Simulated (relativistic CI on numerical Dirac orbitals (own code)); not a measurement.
**One change at a time: Mc⁸⁶⁺**

Base calculation: Dirac-Coulomb-Breit CI, separate exchange-only KLI orbitals for each configuration, a model potential for QED, unscaled Slater integrals.

CI space (outside the closed core [Ar]): 3d¹⁰4s, 3d¹⁰4p, 3d¹⁰4d, 3d¹⁰4f, 3d¹⁰5s, 3d¹⁰5p, 3d⁹4s², 3d¹⁰5d, 3d¹⁰5f, 3d⁹4p², 3d⁸4s4p², 3d¹⁰5g, 3d⁹4s4p, 3d⁹4p4d, 3d¹⁰6s, 3d⁸4s4d². Levels of other configurations are missing.

Variants: (1) P86 correlation estimate; (2) non-relativistic limit. Shifts of the energy above 3d¹⁰4s ²S1/2, in eV, for the lowest level and the first level of each name with at least 55 % of one term (blank where a level changes its place among those of its configuration and J or its character, or is not in the variant):

| Level | Base | Δ(1) | Δ(2) |
| --- | --- | --- | --- |
| 3d¹⁰4s ²S1/2 | 0.00 | 0.00 | 0.00 |
| 3d¹⁰4p ²P°1/2 | 214.57 | +0.06 | -56.15 |
| 3d¹⁰4p ²P°3/2 | 1365.36 | +0.06 | -1206.94 |
| 3d¹⁰4d ²D3/2 | 1662.92 | +0.25 | -1239.68 |
| 3d¹⁰4d ²D5/2 | 1863.43 | +0.25 | -1440.19 |
| 3d¹⁰4f ²F°5/2 | 2161.73 | -0.35 | -1438.54 |
| 3d¹⁰4f ²F°7/2 | 2226.80 | -0.35 | -1503.60 |
| 3d¹⁰5s ²S1/2 | 3554.64 | -0.06 | -768.15 |
| 3d¹⁰5p ²P°1/2 | 3659.20 | +0.02 | -792.25 |
| 3d⁹4s² ²D5/2 | 4074.27 | +1.53 | +1554.17 |
| 3d¹⁰5p ²P°3/2 | 4208.22 | +0.02 | -1341.27 |
| 3d¹⁰5d ²D3/2 | 4353.07 | +0.13 | -1355.91 |
| 3d¹⁰5d ²D5/2 | 4452.55 | +0.13 | -1455.39 |
| 3d¹⁰5f ²F°5/2 | 4587.11 | -0.23 | -1453.46 |
| 3d⁹4s² ²D3/2 | 4609.43 | +1.53 | +1019.01 |
| 3d¹⁰5f ²F°7/2 | 4622.77 | -0.23 | -1489.11 |
| 3d¹⁰5g ²G7/2 | 4697.43 | +0.62 | -1477.52 |
| 3d¹⁰5g ²G9/2 | 4714.33 | +0.62 | -1494.42 |
| 3d⁹4s4p ⁴F°3/2 | 4796.36 | +1.60 | +964.65 |
| 3d¹⁰6s ²S1/2 | 5331.19 | +0.23 | -1091.10 |
| 3d⁹4s4p ⁴F°9/2 | 5416.07 | +1.60 | +344.95 |
| 3d⁹4s4p ⁴D°7/2 | 5425.92 | +1.60 |  |

At this charge energies of transitions that change n are usually good to better than 1 %, and those within a shell (Δn = 0) to a few per cent.

Ionisation energy from the two ground configurations alone: base 8859.87 eV.

LS names give the leading component of a level, which can be under half, so a name can repeat, a term be missing and a line seem to break the LS rules.

Run times: 3 timed runs behind this took 1.5 to 1.9 s of wall time each, on one thread (processor not recorded).
